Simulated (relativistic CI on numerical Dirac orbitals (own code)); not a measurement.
# Radial parameters of Ac⁴¹⁺

Computed by Dirac-Coulomb-Breit CI, KLI orbitals optimised for each configuration, QED by a radiative potential, unscaled Slater integrals (own radial code, finite nucleus).

Slater integrals F^k, G^k are unscaled and averaged over j, outside the closed core [Ar] 3d10; ζ comes from projecting the Hamiltonian with its Breit term on Σ l·s of the shell.

- 4s²4p⁶4d¹⁰4f²: F^2(4f,4f) = 334970, F^4(4f,4f) = 219540, F^6(4f,4f) = 160950, ζ(4f) = 27954 cm⁻¹; <r>(4f) = 0.317, <r^2>(4f) = 0.1143 (bohr units).
- 4s²4p⁶4d⁹4f³: ζ(4d) = 140640, F^2(4f,4f) = 334450, F^4(4f,4f) = 219180, F^6(4f,4f) = 160670, F^2(4d,4f) = 296600, F^4(4d,4f) = 192680, G^1(4d,4f) = 301770, G^3(4d,4f) = 208880, G^5(4d,4f) = 153700, ζ(4f) = 27744 cm⁻¹; <r>(4d) = 0.3398, <r^2>(4d) = 0.1321, <r>(4f) = 0.3175, <r^2>(4f) = 0.1146 (bohr units).
- 4s²4p⁶4d¹⁰4f5s: ζ(4f) = 28444, G^3(4f,5s) = 42712 cm⁻¹; <r>(4f) = 0.315, <r^2>(4f) = 0.1128, <r>(5s) = 0.5707, <r^2>(5s) = 0.3638 (bohr units).

Averages of the first 10 configurations, taken without configuration mixing, which lowers the lowest level and can move excited configurations by several eV; other configurations of the list can lie among them:

```
 Configuration  Parity  States  Average energy above the lowest level (eV)
 4s²4p⁶4d¹⁰4f²    even      91                                        17.9
  4s²4p⁶4d⁹4f³     odd    3640                                       328.6
4s²4p⁶4d¹⁰4f5s     odd      28                                       375.8
 4s²4p⁵4d¹⁰4f³    even    2184                                       677.7
4s²4p⁶4d¹⁰4f5p    even      84                                       501.5
 4s²4p⁶4d¹⁰5s²    even       1                                       749.1
  4s4p⁶4d¹⁰4f³     odd     728                                       981.2
4s²4p⁶4d¹⁰5s5p     odd      12                                       870.9
4s²4p⁶4d¹⁰4f5d     odd     140                                       647.4
4s²4p⁶4d⁹4f²5s    even    1820                                       683.0
```

Time and hardware: the calculation behind this took 1.9 s on one thread (processor not recorded).
